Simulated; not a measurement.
Geometry (Å), basis def2-TZVP:
```xyz
2

Na     0.00000     0.00000    -0.86395
O      0.00000     0.00000     1.18793
```

Output of a run of the program:

```
Functional definition: PBE
integrals: 0.01 GiB planned
428 factors; their error is unknown
mean field: 0.14 GiB planned
mean field evaluation 1: about -6451.4220 eV, gradient 3.6e1 eV
mean field evaluation 2: about -6292.2926 eV, gradient 1.1e2 eV
mean field evaluation 4: about -6456.5610 eV, gradient 3.6e0 eV
mean field evaluation 8: about -6456.5971 eV, gradient 1.3e-1 eV
mean field evaluation 16: about -6456.5907 eV, gradient 1.4e-5 eV
mean field evaluation 32: about -6456.4122 eV, gradient 4.5e0 eV
mean field evaluation 64: about -6456.5448 eV, gradient 1.6e0 eV
mean field -6456.59069347 eV, -237.2753315507 hartree, gradient 1.4e-5 eV, S^2 0.761244; 11 other end points of the search recorded, 0 dependent functions left out
the calculation of the forces begins
reference -6456.59075286 eV, -237.2753337333 hartree; 10, 9 occupied and 53, 54 virtual orbitals, 428 factors
relax step   1: F+E_penalty+E_count = -6456.59069347 eV  Δ(F+E_penalty+E_count) = +0.000e0 eV  max|allowed force component| = 1.391e-1 eV/Å  Δτ_max = 0.0000 Å  (256 SCF iters, accepted)
these checks for a lower state are left out or cut short: starts, cluster_reference, orbital_swaps, neighbouring_geometries, increment
integrals: 0.01 GiB planned
428 factors; their error is unknown
mean field: 0.14 GiB planned
mean field evaluation 96: about -6456.5916 eV, gradient 1.1e-4 eV
mean field -6456.59157651 eV, -237.2753640019 hartree, gradient 1.7e-5 eV, S^2 0.761439; 0 other end points of the search recorded, 0 dependent functions left out
the calculation of the forces begins
reference -6456.59163595 eV, -237.2753661861 hartree; 10, 9 occupied and 53, 54 virtual orbitals, 428 factors
relax step   2: F+E_penalty+E_count = -6456.59157651 eV  Δ(F+E_penalty+E_count) = -8.830e-4 eV  max|allowed force component| = 7.174e-2 eV/Å  Δτ_max = 0.0042 Å  (27 SCF iters, accepted)
these checks for a lower state are left out or cut short: starts, cluster_reference, orbital_swaps, neighbouring_geometries, increment
integrals: 0.01 GiB planned
428 factors; their error is unknown
mean field: 0.14 GiB planned
mean field -6456.59190795 eV, -237.2753761819 hartree, gradient 2.0e-5 eV, S^2 0.761659; 0 other end points of the search recorded, 0 dependent functions left out
the calculation of the forces begins
reference -6456.59196742 eV, -237.2753783676 hartree; 10, 9 occupied and 53, 54 virtual orbitals, 428 factors
relax step   3: F+E_penalty+E_count = -6456.59190795 eV  Δ(F+E_penalty+E_count) = -3.314e-4 eV  max|allowed force component| = 1.515e-3 eV/Å  Δτ_max = 0.0046 Å  (26 SCF iters, accepted)
integrals: 0.01 GiB planned
428 factors; their error is unknown
mean field: 0.14 GiB planned
mean field evaluation 128: about -6456.3402 eV, gradient 8.5e0 eV
mean field evaluation 160: about -6456.2065 eV, gradient 3.9e-4 eV
mean field evaluation 192: about -6454.5237 eV, gradient 7.1e0 eV
mean field -6456.59190795 eV, -237.2753761819 hartree, gradient 2.0e-5 eV, S^2 0.761659; 12 other end points of the search recorded, 0 dependent functions left out
the calculation of the forces begins
reference -6456.59196742 eV, -237.2753783676 hartree; 10, 9 occupied and 53, 54 virtual orbitals, 428 factors
Total energy: -6456.59196742 eV, -237.2753783676 hartree
Atom 0 at     0.000000    -0.000000    -0.872704 Å, force    -0.000000    -0.000000    -0.001515 eV/Å
Atom 1 at    -0.000000     0.000000     1.196686 Å, force     0.000000     0.000000     0.001515 eV/Å
Dipole moment:    -0.000000     0.000000    -1.489284 e Å
```

**Question.** Write an input that produces this run.

**Answer.** One answer among several that fit: 
Input:
```yaml
crystal:
  periodic: [false, false, false]
  atoms:
    - {symbol: Na, position_ang: [-0.00000000, -0.00000000, -0.86395243]}
    - {symbol: O, position_ang: [0.00000000, 0.00000000, 1.18793459]}
basis:
  gaussian:
    orbitals: def2-TZVP
hamiltonian:
  xc: {name: PBE}
magnetization: {spin_polarized: true, initial_magnetization: 1}
relax: {f_tol: 0.003, max_steps: 100}
```
